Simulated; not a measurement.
Species: Fr I. Configuration: [Rn] 7s1. All-electron calculation, scalar-relativistic Kohn-Sham, r2SCAN, spin-unpolarised, spherical densities, finite nucleus; meta-GGA in the generalised Kohn-Sham scheme; Fermi nuclear charge, rms radius 5.6951 fm. Program: a radial shooting solver on a logarithmic mesh with Libxc functionals.

Local quantities along the radius. ELF = 1/(1 + alpha^2) is the electron localisation function; alpha = (tau - tau_W)/tau_unif compares the Pauli kinetic energy density with that of the uniform gas; r v_xc is r times the local exchange-correlation potential (hartree bohr, multiplicative part alone); s = |grad rho|/(2 (3 pi^2)^(1/3) rho^(4/3)) is the reduced gradient; 4 pi r^2 rho is in e/bohr. tau is taken from the large components.

r (bohr)    ELF     alpha   r v_xc       s  4 pi r^2 rho
0.001114  0.999   0.02271  -0.1793  0.8751         19.17
0.001558  0.999   0.02653  -0.2175  0.7602         29.82
0.002163  0.999   0.03265  -0.2654  0.6855         44.51
0.003003  0.998   0.04320  -0.3243  0.6425         63.70
0.004168  0.996   0.06281  -0.3937  0.6286         86.09
0.005833  0.989    0.1046  -0.4744  0.6436         108.1
0.008097  0.961    0.2001  -0.5624  0.6850         121.8
0.01124   0.836    0.4434  -0.6399  0.7334         121.9
0.0156    0.506    0.9882  -0.5710  0.7027         112.2
0.02184   0.336     1.407  -0.6855  0.4660         111.7
0.03031   0.537    0.9293  -0.8513  0.2836         137.4
0.04208   0.739    0.5944   -1.046  0.3454         166.4
0.05841   0.608    0.8027   -1.080  0.4705         154.9
0.08174   0.349     1.367  -0.9821  0.3343         132.1
0.1135    0.613    0.7943   -1.413  0.2184         155.1
0.1575    0.654    0.7268   -1.475  0.4234         141.1
0.2187    0.293     1.554   -1.133  0.3280         94.22
0.306     0.656    0.7244   -1.762  0.1954         110.8
0.4248    0.626    0.7734   -1.680  0.4806         81.42
0.5897    0.314     1.477   -1.386  0.4577         38.68
0.8186    0.649    0.7357   -1.540  0.3911         29.76
1.136     0.484     1.032   -1.319  0.6455         16.00
1.59      0.418     1.180   -1.222  0.5758         7.789
2.207     0.720    0.6229   -1.177  0.7452         4.483
3.064     0.497     1.006  -0.8715   1.340         1.582
4.254     0.073     3.575  -0.5767   1.654        0.4143
5.952     0.549    0.9070  -0.6245   1.411        0.1979
8.263     0.987    0.1143  -0.5310   2.850       0.07295
11.47     1.000   0.01581  -0.1466   7.826      0.009709
15.92     1.000  0.003122   0.5043   30.18     0.0003534

On this mesh the ELF has minima near r = 0.022, 0.082, 0.22, 0.59, 1.3, 4.3 bohr, which separate the shells, and maxima near 0.042 (0.74), 0.13 (0.71), 0.36 (0.72), 0.82 (0.65), 2.2 (0.72).

Cost: the run behind this needed 0.14 s (wall time) on one thread of Arm Neoverse V2. The host was shared with other jobs, which can slow a run.
